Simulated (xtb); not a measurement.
Someone meant to run GFN2-xTB (xtb) on IK, singlet, geometry from GFN2-xTB (such geometries of metal compounds can be far from the true shape), atoms displaced at random by about 0.06 Å a coordinate.

Input for xtb:
```
$ xtb mol.xyz --gfn 2 --chrg 0 --uhf 0 --ohess --alpb thhf --json

# file mol.xyz
2

K      0.02397740     0.10397676    -2.37652028
I     -0.03165660    -0.08569061     0.80005001
```

It wrote (shortened):

```
   ID    Z sym.   atoms
    1   19 K      1
    2   53 I      2

           -------------------------------------------------
          |                Calculation Setup                |
           -------------------------------------------------

########################################################################
[ERROR] Program stopped due to fatal error
-2- Could not setup defaults
-1- solv_model_loadInternalParam: solvent: 'thhf' is not parametrized
########################################################################
```

Problem. Find the mistake and give the fix.

Solution. The solvent name is misspelt. The program stops before any SCF cycle: `-1- solv_model_loadInternalParam: solvent: 'thhf' is not parametrized`. Mend: a solvent from the ALPB list, or none as in the mended run.
```diff
-$ xtb mol.xyz --gfn 2 --chrg 0 --uhf 0 --ohess --alpb thhf --json
+$ xtb mol.xyz --gfn 2 --chrg 0 --uhf 0 --ohess --json
```
The mended run converges to -4.08480 Eh.
